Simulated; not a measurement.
Species: neutral germanium. Configuration: [Ar] 3d10 4s2 4p2. All-electron calculation, Dirac Kohn-Sham, LDA (Slater exchange, VWN5 correlation), spin-unpolarised, spherical densities, point nucleus; open shells fill j = l - 1/2 first. Program: a radial shooting solver on a logarithmic mesh with Libxc functionals.

Spin-orbit splittings of the eigenvalues, e(l+1/2) - e(l-1/2), with zeta = 2 splitting/(2l+1) and mean radii in bohr:

| shell | occ. | splitting (eV) | zeta (eV) | <r> j=l-1/2 | <r> j=l+1/2 |
|---|---|---|---|---|---|
| 2p | 6 | 31.81 | 21.20 | 0.1814 | 0.1850 |
| 3p | 6 | 4.290 | 2.860 | 0.6405 | 0.6514 |
| 3d | 10 | 0.5866 | 0.2346 | 0.7341 | 0.7395 |
| 4p | 2 | 0.1928 | 0.1285 | 2.850 | 2.910 |

Timing: the run behind this took 0.19 s of wall time on one thread of Arm Neoverse N1. The host was shared with other jobs, which can slow a run.
